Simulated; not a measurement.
Exchange energies: the exact (Fock) value of the Kohn-Sham orbitals and density-functional approximations, as 100 (|E| - |E exact|)/|E exact|, negative where the magnitude is too small. Species: Fr4+ [Hg] 6p3; Ca16+ [He] 2s2; Mo+ [Kr] 4d5. All-electron calculation, non-relativistic Kohn-Sham, exchange-only B88, spin-polarised, spherical densities, point nucleus. Program: a radial shooting solver on a logarithmic mesh with Libxc functionals. Every spin shell is full or empty, so the densities are truly spherical. Functionals are evaluated on that one density, not self-consistently.

functional           Fr4+     Ca16+       Mo+
exact (hartree)  -393.245  -15.7816  -119.646
LDA                 -3.71    -12.46     -5.20
PBE                 -0.38     -0.90     -0.42
PBEsol              -1.78     -5.12     -2.40
RPBE                -0.26     +0.57     -0.19
AM05                -3.52     -9.86     -4.81
G96                 +0.43     -0.04     +0.35
revTPSS             -0.93     +0.33     -0.86
SCAN                +0.01     -0.44     +0.22
r2SCAN              -0.23     -0.54     -0.05
MVS                 +0.04     -0.77     +0.06

Timing: 3 timed runs behind this needed 0.06 to 0.28 s of wall time each, on one thread (processor not recorded).
